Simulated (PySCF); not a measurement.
A GIAO shielding run with PySCF 2.14 (density fitting, non-relativistic, gas phase) on SMILES [C@H]1(Cl)[Si@H](C#C[SiH2]C)OCC1, C6H11ClOSi2:

```
$ OMP_NUM_THREADS=1 python probes_run.py task.json out

{"job": {"kind": "nmr", "xc": "PBE0", "basis": "pcSseg-1"}, "charge": 0, "multiplicity": 1}
C      4.458081    -0.656055    -0.129141
Si     3.355959     0.690859    -0.885265
C      1.660719     0.495004    -0.155033
C      0.562337     0.345747     0.332288
Si    -1.105589     0.155507     1.104761
O     -1.755658    -1.310767     0.787417
C     -2.945054    -1.281330     0.032849
C     -2.967521    -0.006219    -0.810535
C     -2.421379     1.104157     0.070712
Cl    -3.711510     1.699888     1.163953
H      4.480796    -0.580347     0.954568
H      5.480903    -0.578192    -0.487216
H      4.095083    -1.648882    -0.380186
H      3.845012     2.031088    -0.536965
H      3.254760     0.533673    -2.342106
H     -1.166473     0.459978     2.525581
H     -3.797062    -1.293330     0.721077
H     -2.975081    -2.182538    -0.584169
H     -2.288161    -0.127883    -1.657605
H     -3.969662     0.200581    -1.186054
H     -2.099421     1.966004    -0.508309
```

Hardware: 1 thread of an Intel Xeon Platinum 8488C, shared host. The job also computes population analyses, field gradients, ring-centre shieldings.

Task: How large is the calculation?

Result: 100 electrons, 246 basis functions and 1344 auxiliary functions.

Task: How long does it take, and how much memory does it need?

Result: 65 s of wall time, with 16 SCF cycles and 5 response iterations; peak memory 1.1 GiB. Times on a shared host scatter by some tens of per cent.
